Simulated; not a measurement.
Computed with an electronic-structure code on PBE0-D4/def2-TZVP structures; ΔE is electronic, products minus reactants. CCSD(T)/CBS adds triple-zeta CCSD(T) − MP2 to the extrapolated MP2 energy (def2 sets, frozen cores). One conformer a species, not always the lowest.

Consider the formal exchange of groups at the Si–S bond: `CS[Si]SC` + `CC(N)F` → `CS[Si]N` + `CSC(C)F`.

```json
{"species": "`CS[Si]SC`", "CCSD(T)/CBS(def2) energy (Eh)": "-1164.36184"}
{"species": "`CC(N)F`", "CCSD(T)/CBS(def2) energy (Eh)": "-234.21706"}
{"species": "`CS[Si]N`", "CCSD(T)/CBS(def2) energy (Eh)": "-782.64978"}
{"species": "`CSC(C)F`", "CCSD(T)/CBS(def2) energy (Eh)": "-615.93533"}
```

**Question.** Work out ΔE.

**Answer.** ΔE = (-782.64978) + (-615.93533) − (-1164.36184) − (-234.21706) = -0.00621 Eh = -16.3 kJ/mol.

Largest T1 diagnostic among the species: 0.015.

From PBE to PBE0 (25 % exact exchange), in def2-TZVPP and without D4, ΔE moves by −4.4 kJ/mol. In def2-TZVPP, CCSD(T) changes the Hartree–Fock value by +9.2 kJ/mol (the triples alone add +3.7 kJ/mol) and MP2 changes it by +6.9 kJ/mol.

Wall times of runs on species here (9 to 12 atoms): PBE0-D4/def2-TZVPP single point (4 runs), 2.1 to 3.1 s each; CCSD(T)/def2-TZVPP single point (4 runs), 48 s to 2.6 min each. They ran on 2 to 4 threads of Arm Neoverse V1 or Arm Neoverse V2 (where recorded). Some hosts were shared with other jobs. The program was a development build.
